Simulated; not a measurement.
Values are calculated unless marked as measured or tabulated.
Isoelectronic series with 7 electrons, each ion in its NIST ground configuration. Code: a radial shooting solver on a logarithmic mesh with Libxc functionals. Model: scalar-relativistic Kohn-Sham, r2SCAN, spin-unpolarised, spherical densities, finite nucleus; meta-GGA in the generalised Kohn-Sham scheme; Fermi nuclear charge, rms radius of each element as measured or else 0.836 A^(1/3) + 0.57 fm. Total energies (hartree) and orbital eigenvalues (hartree):

ion	configuration	E (hartree)	2p	2s
N	[He] 2s2 2p3	-54.45748	-0.26444	-0.72151
Mg5+	[He] 2s2 2p3	-186.94033	-6.06324	-7.25930
Cl10+	[He] 2s2 2p3	-401.55660	-18.19846	-20.17415
Ti15+	[He] 2s2 2p3	-699.09047	-36.64522	-39.48816
Co20+	[He] 2s2 2p3	-1080.72104	-61.44007	-65.30571
Ge25+	[He] 2s2 2p3	-1547.99506	-92.63981	-97.77371
Rb30+	[He] 2s2 2p3	-2102.85413	-130.3174	-137.0812
Mo35+	[He] 2s2 2p3	-2747.66896	-174.5613	-183.4632
Ag40+	[He] 2s2 2p3	-3485.29881	-225.4755	-237.2065
Te45+	[He] 2s2 2p3	-4319.14635	-283.1796	-298.6576
La50+	[He] 2s2 2p3	-5253.2666	-347.8094	-368.2333
Sm55+	[He] 2s2 2p3	-6292.4237	-419.5178	-446.4317
Ho60+	[He] 2s2 2p3	-7442.3353	-498.4748	-533.8549
Hf65+	[He] 2s2 2p3	-8709.7257	-584.8691	-631.2242
Ir70+	[He] 2s2 2p3	-10102.7493	-678.9083	-739.4210
Pb75+	[He] 2s2 2p3	-11631.0370	-780.8213	-859.5101
Fr80+	[He] 2s2 2p3	-13306.1361	-890.8587	-992.7923
U85+	[He] 2s2 2p3	-15142.5382	-1009.294	-1140.910
Bk90+	[He] 2s2 2p3	-17159.1983	-1136.425	-1306.013
No95+	[He] 2s2 2p3	-19376.9905	-1272.578	-1490.622
Bh100+	[He] 2s2 2p3	-21824.9296	-1418.109	-1698.186

Timing: 21 timed runs behind this took 0.02 to 0.03 s of wall time each (median 0.02 s), on one thread (processor not recorded).
